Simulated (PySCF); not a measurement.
# U (uranium, neutral) across methods

[Rn] 5f3 6d3, one real determinant (an excited configuration). All numbers are calculated (PySCF 2.14, the spin-free X2C one-electron Hamiltonian (Gaussian nucleus), in cc-pVDZ-X2C).

```
method   E (hartree)  mean ε 6p β (eV)  mean ε 5f α (eV)  mean ε 6d α (eV)  Σ⟨r²⟩ (bohr²)    ⟨S²⟩
   PBE     -27983.68           -20.101            -2.299            -1.842          95.80  12.001
  PBE0     -27983.04           -21.557            -3.835            -2.520          94.87  12.001
r2SCAN     -27983.06           -20.555            -2.606            -1.937          95.32  12.002
   UHF  -27975.46440           -24.928            -7.988            -4.225          94.78  12.006
   LDA     -27967.45           -20.475            -2.328            -1.920          96.00  12.000
```

⟨L²⟩ = 46.45 against 90 for a pure M term, so this real determinant mixes terms. Spin-orbit coupling, absent here, splits the open shell strongly.
